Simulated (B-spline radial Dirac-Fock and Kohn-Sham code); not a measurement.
## Elastic and transport cross sections of protactinium for electrons

These are calculated numbers from an atomic code on a B-spline grid; the model is relativistic (Dirac) partial waves in the static field of the Dirac-Fock atom with Furness-McCarthy exchange, without polarisation or absorption potentials. Below a few hundred eV the neglected polarisation potential matters, most of all at small angles. σ_tr1 and σ_tr2 weight the cross section with 1 − P₁ and 1 − P₂ of cos θ; "backward" is the share scattered beyond 90°.

```
energy (eV)  σ (a₀²)  σ_tr1 (a₀²)  σ_tr2 (a₀²)  σ/σ_tr1  backward (%)
        262     24.8         5.69         8.85     4.36           6.5
        282     24.6         5.42         8.46     4.54           6.6
        300     24.4         5.23         8.16     4.67           6.7
        402     23.1         4.58         6.81     5.04           7.9
        418     22.9         4.51         6.63     5.07           8.0
        444     22.5         4.40         6.35     5.10           8.2
        487     21.8         4.24         5.91     5.15           8.3
        498     21.7         4.20         5.81     5.16           8.4
        500     21.6         4.19         5.79     5.16           8.4
        526     21.2         4.10         5.55     5.19           8.4
        667     19.3         3.63         4.46     5.32           8.1
        905     16.8         2.98         3.25     5.62           7.4
        911     16.7         2.97         3.23     5.63           7.3
       1000     16.0         2.77         2.92     5.77           7.1
       1100     15.2         2.56         2.63     5.94           6.9
       1500     13.0         1.95         1.89     6.70           6.3
       2000     11.3         1.46         1.42     7.74           5.5
       2240     10.6         1.29         1.28     8.25           5.2
       3000        ?            ?            ?        ?             ?
       4990     6.92        0.494        0.608     14.0           2.6
       5000     6.91        0.493        0.606     14.0           2.6
```

**Question.** Fill in the row for 3 keV.

**Answer.** σ = 9.13 a₀², σ_tr1 = 0.925 a₀², σ_tr2 = 0.979 a₀², σ/σ_tr1 = 9.87, backward 4.2 %. The ratio σ/σ_tr1 is roughly the number of elastic collisions that randomise the direction.
